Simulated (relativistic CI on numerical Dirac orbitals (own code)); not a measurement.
## Electric-dipole lines of Ts102+

These numbers are calculated, not measured: Dirac-Coulomb-Breit CI, separate exchange-only KLI orbitals for each configuration, a model potential for QED, unscaled Slater integrals (own radial code, finite nucleus).

Configurations in the expansion (outside the closed core [Ne]): 3s²3p³, 3s²3p²3d, 3s3p⁴, 3s²3p3d², 3p⁵, 3s3p³3d, 3p³3d², 3s3p²3d², 3p⁴3d, 3s²3p3d4s, 3s²3p²4s, 3s²3p3d4p, 3s²3p²4p, 3s3p²3d4s, 3s²3p²4d, 3s²3p²4f. Levels of other configurations are missing.

```
λ vac (nm)                 Lower                   Upper   A (s⁻¹)  log gf  S velocity/length
   0.14661     3s²3p³ ²P°3/2 [1]     3s²3p²4d ²D5/2 [90]  8.11e+14    0.20               0.98
   0.15207    3s²3p²3d ²D3/2 [2]   3s²3p²4f ²F°5/2 [103]  1.74e+15    0.56               0.98
   0.16342    3s²3p²3d ²D5/2 [3]   3s²3p²4f ²F°7/2 [112]  1.73e+15    0.74               0.98
   0.28316    3s²3p²3d ²D3/2 [2]    3s²3p3d² ²D°3/2 [26]  7.21e+14    0.54               0.99
   0.28371    3s²3p²3d ²D5/2 [3]    3s²3p3d² ²P°3/2 [53]  5.60e+14    0.43               0.96
   0.28394   3s²3p²3d ²G7/2 [13]   3s²3p3d² ²G°7/2 [108]  3.66e+14    0.55               1.00
   0.28406     3s²3p³ ²P°3/2 [1]     3s²3p²3d ²D3/2 [16]  7.07e+14    0.53               1.02
   0.28411    3s²3p²3d ²D3/2 [2]    3s²3p3d² ²P°1/2 [25]  4.45e+14    0.03               0.98
   0.28440     3s²3p³ ⁴S°3/2 [4]     3s²3p²3d ⁴P1/2 [84]  5.64e+14    0.14               1.01
   0.28446     3s²3p³ ²P°3/2 [1]     3s²3p²3d ²P1/2 [15]  4.78e+14    0.06               1.01
   0.28466    3s²3p²3d ²D5/2 [3]    3s²3p3d² ²F°7/2 [52]  4.94e+14    0.68               1.00
   0.28484     3s²3p³ ⁴S°3/2 [4]     3s²3p²3d ²D3/2 [83]  2.75e+14    0.13               1.01
   0.28485    3s²3p²3d ²D5/2 [3]    3s²3p3d² ²D°5/2 [51]  5.63e+14    0.61               0.99
   0.28512   3s3p³3d ²F°7/2 [20]    3s3p²3d² ²F7/2 [137]  5.23e+14    0.71               1.00
   0.28619     3s²3p³ ²P°3/2 [1]     3s²3p²3d ²D5/2 [14]  3.29e+14    0.38               1.03
   0.28619     3s²3p³ ²P°1/2 [6]     3s²3p²3d ²D3/2 [85]  3.36e+14    0.22               1.02
   0.28625   3s²3p²3d ²D3/2 [16]   3s²3p3d² ²P°3/2 [113]  5.02e+14    0.39               0.99
   0.28670   3s²3p²3d ²G9/2 [28]  3s²3p3d² ²H°11/2 [168]  2.29e+14    0.53               1.02
   0.28684     3s²3p³ ²D°5/2 [5]     3s²3p²3d ²F5/2 [82]  2.22e+14    0.22               1.01
   0.28703   3s²3p²3d ²D5/2 [14]   3s²3p3d² ⁴F°5/2 [109]  3.17e+14    0.37               0.99
   0.28707   3s²3p²3d ²G9/2 [28]   3s²3p3d² ⁴G°9/2 [167]  3.55e+14    0.64               1.00
   0.28709       3s3p⁴ ⁴P5/2 [7]     3s3p³3d ⁴D°5/2 [96]  1.90e+14    0.15               1.03
   0.28748     3s²3p³ ²D°5/2 [5]     3s²3p²3d ²F7/2 [80]  2.07e+14    0.31               1.03
   0.28844   3s²3p²3d ²D5/2 [14]   3s²3p3d² ²G°7/2 [108]  2.37e+14    0.37               1.01
   0.28921   3s²3p²3d ²D3/2 [16]   3s²3p3d² ⁴F°5/2 [109]  3.31e+14    0.40               1.02
   0.28951    3s²3p²3d ²D3/2 [2]    3s²3p3d² ⁴G°5/2 [24]  3.40e+14    0.41               1.00
   0.28984   3s²3p²3d ⁴F5/2 [10]     3s3p³3d ²F°5/2 [99]  2.27e+14    0.23               0.99
   0.29308  3s²3p3d² ⁴G°5/2 [24]    3s3p²3d² ²G7/2 [132]  3.95e+14    0.61               1.04
   0.29318  3s²3p3d² ²D°3/2 [26]    3s3p²3d² ²F5/2 [141]  4.20e+14    0.51               1.03
   0.29401    3s²3p²3d ²D5/2 [3]     3s3p³3d ²F°7/2 [42]  1.02e+14    0.02               1.01
```

Terms are leading LS components. Brackets give the number of a level in order of energy, since labels repeat. The list gives strong lines, with weight on those to low levels, among the lowest 200 of 822 levels, so that lines to higher ones, which can be the strongest, are missing. Levels whose partners in the same complex of configurations lie outside the list can be far off, and so can their lines. Rates are taken at the computed energies, electric ones in the length gauge. A velocity-to-length ratio far from 1 marks an uncertain rate.

At this charge energies of transitions that change n are usually good to better than 1 %, and those within a shell (Δn = 0) to a few per cent.

LS names give the leading component of a level, which can be under half, so a name can repeat, a term be missing and a line seem to break the LS rules.

Run time: the run behind this took 0.55 s on one thread (processor not recorded).
